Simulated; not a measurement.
Two structures of C₂H₆BFO, singlet, reached by relaxing down either side of one saddle point (PBE0-D4/def2-TZVP). Energies are electronic, without zero-point energy. Program: an electronic-structure code. Basis: def2-TZVPP and def2-QZVPP. Cores are frozen in the correlated methods. Extrapolation: Hartree–Fock as exp(−7.88 √X), correlation as X^−2.97. First:

| atom | x (Å) | y (Å) | z (Å) |
| --- | --- | --- | --- |
| B1 | 0.1092 | -0.2028 | 0.4873 |
| C2 | 1.5202 | -0.5822 | 1.0355 |
| O3 | -0.0497 | 0.2982 | -0.7533 |
| C4 | -1.3106 | 0.6554 | -1.2878 |
| H5 | -1.3035 | 1.7218 | -1.5212 |
| F6 | -0.9701 | -0.3785 | 1.2663 |
| H7 | 1.7393 | -0.0155 | 1.9456 |
| H8 | 2.3122 | -0.3974 | 0.3103 |
| H9 | 1.5460 | -1.6381 | 1.3215 |
| H10 | -1.4684 | 0.0958 | -2.2115 |
| H11 | -2.1245 | 0.4433 | -0.5927 |

Second:

```
11
angstrom
B -1.6051 -0.1545 0.3079
C 1.8332 0.1153 0.6331
O -1.4518 -1.2339 -0.4444
C -1.4837 0.1180 -1.1618
H 1.1826 0.6319 1.3391
F -1.7568 0.1284 1.5737
H 2.7719 -0.1306 1.1283
H 2.0344 0.7643 -0.2190
H 1.3556 -0.8030 0.2915
H -0.5339 0.3517 -1.6339
H -2.3464 0.2123 -1.8146
```

Task: Which bonds change from the first to the second?

Result: C₂H₆BFO ([CH3][O][B]([CH3])[F]) → CH₂BFO ([F][B]1[CH2][O]1) + CH₄; bonds formed: B1–C4, C2–H5; bonds broken: B1–C2, C4–H5.

Task: Give the saddle point's structure and its height above each. (An estimate is asked for; the value comes from the calculation.)

Result: The calculation gives: 84.27 kcal/mol above the first and 38.78 kcal/mol above the second (CCSD(T) at an estimated basis limit (MP2 extrapolated from triple and quadruple zeta, plus CCSD(T) − MP2 in triple zeta)).
```
11
angstrom
B -0.4984 -0.3172 0.3509
C 1.2416 -0.1068 0.5688
O -0.8394 -1.0503 -0.7899
C -1.0969 0.3350 -0.9877
H 0.2454 0.6755 0.0188
F -1.0935 -0.3740 1.5640
H 1.5908 0.6523 1.2681
H 1.8564 -0.1447 -0.3287
H 1.3002 -1.0755 1.0715
H -0.5634 0.7784 -1.8283
H -2.1429 0.6273 -0.9075
```

The T1 diagnostic stays at or below 0.014.

Labels in which every atom is bracketed show which atoms are joined, not bond orders.

For scale, one of the runs: CCSD(T)/def2-TZVPP, 239 basis functions, launched by `dft run in.yaml --threads 4 --pin off --events-out ev --progress --plain --max-ram 9574MiB`. Hardware: 4 CPU threads of an Arm Neoverse V1, shared host. Wall time 2.2 min; peak host memory 5 GiB.
